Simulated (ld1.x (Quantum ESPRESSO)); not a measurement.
**Al: ultrasoft pseudisation with LDA (PZ), non-relativistic reference atom.**

Al, ultrasoft, made with ld1.x (Quantum ESPRESSO) 7.5 (LDA (PZ), non-relativistic). Core [Ne], reference 3s2 3p0 (charge +1). Waves: 3s (bound): rcut 1.20, rcutus 1.60 bohr; 3s channel at 3.7 Ry: rcut 1.20, rcutus 1.60 bohr; 3p (bound, empty): rcut 1.50, rcutus 1.90 bohr; 3p channel at -0.05 Ry: rcut 1.50, rcutus 1.90 bohr. Local part: all-electron potential smoothed inside 1.45 bohr (lloc = -2). Core correction: Bessel-smoothed model core, default radius (core density twice the valence density). Augmentation charge: built from norm-conserving waves at rcut, not smoothed further.

(1) Is a potential produced?

Answers

(1) No. ld1.x (Quantum ESPRESSO) 7.5 stopped with "run_pseudo: Errors in PS-KS equation": the pseudo-atom solver did not find the valence states with the expected number of nodes, which is the usual sign of a ghost state. Before that it printed "Warning: n=1, l=0 expected 0 nodes, found 1".

Timing: the run behind this lasted 0.23 s of wall time on one thread (processor not recorded).
